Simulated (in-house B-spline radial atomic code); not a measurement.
Whole-atom quantities along the 24-electron series, configuration 1s2 2s2 2p6 3s2 3p6 3d3/2(4) 3d5/2(2). Breit and QED terms are first order and not part of the total energy; the density at the nucleus is averaged over the nuclear charge. Computed with a radial B-spline atomic code at the basis-set limit: Dirac-Hartree-Fock, jj configuration that fills j = l - 1/2 first, finite nuclei.

| ion | Z | E/Z² (Eh) | Σ<r²> (bohr²) | n(0)/Z³ (bohr⁻³) | Lamb diamagnetic shielding (ppm) | repulsion over attraction | Breit energy (eV) | self-energy (eV) | vacuum polarisation (eV) |
| --- | --- | --- | --- | --- | --- | --- | --- | --- | --- |
| Ir53+ | 77 | -2.5952 | 0.53176 | 3.6184 | 8136.87 | 0.059565 | 485.09 | 441.22 | -83.283 |
| Pt54+ | 78 | -2.6051 | 0.51442 | 3.7657 | 8287.4 | 0.05871 | 506.66 | 463.99 | -88.869 |
| Au55+ | 79 | -2.6151 | 0.49785 | 3.9248 | 8440.09 | 0.057871 | 528.94 | 487.77 | -94.807 |
| Hg56+ | 80 | ? | ? | ? | ? | ? | ? | ? | ? |
| Tl57+ | 81 | -2.6351 | 0.46683 | 4.264 | 8752.22 | 0.056241 | 575.69 | 538.5 | -107.8 |
| Pb58+ | 82 | -2.6452 | 0.4523 | 4.4457 | 8911.84 | 0.055448 | 600.2 | 565.56 | -114.91 |
| Bi59+ | 83 | ? | ? | ? | ? | ? | ? | ? | ? |
| Po60+ | 84 | -2.6656 | 0.42504 | 4.8352 | 9238.7 | 0.053904 | 651.58 | 623.26 | -130.47 |

Question: Fill in the row of Hg56+.

Answer: E/Z² (Eh): -2.6251; Σ<r²> (bohr²): 0.48199; n(0)/Z³ (bohr⁻³): 4.0873; Lamb diamagnetic shielding (ppm): 8594.98; repulsion over attraction: 0.057049; Breit energy (eV): 551.94; self-energy (eV): 512.59; vacuum polarisation (eV): -101.11.

Question: Fill in the row of Bi59+.

Answer: E/Z² (Eh): -2.6554; Σ<r²> (bohr²): 0.43838; n(0)/Z³ (bohr⁻³): 4.6394; Lamb diamagnetic shielding (ppm): 9073.99; repulsion over attraction: 0.054669; Breit energy (eV): 625.49; self-energy (eV): 593.79; vacuum polarisation (eV): -122.46.

Question: With what power of Z does the column «vacuum polarisation (eV)» change over this range?

Answer: A fit of the logarithm of its size against log Z from Z = 77 to 84 has slope 5.16.

Cost: 8 timed runs behind this took 0.27 to 0.43 s of wall time each (median 0.38 s), on one thread (processor not recorded).
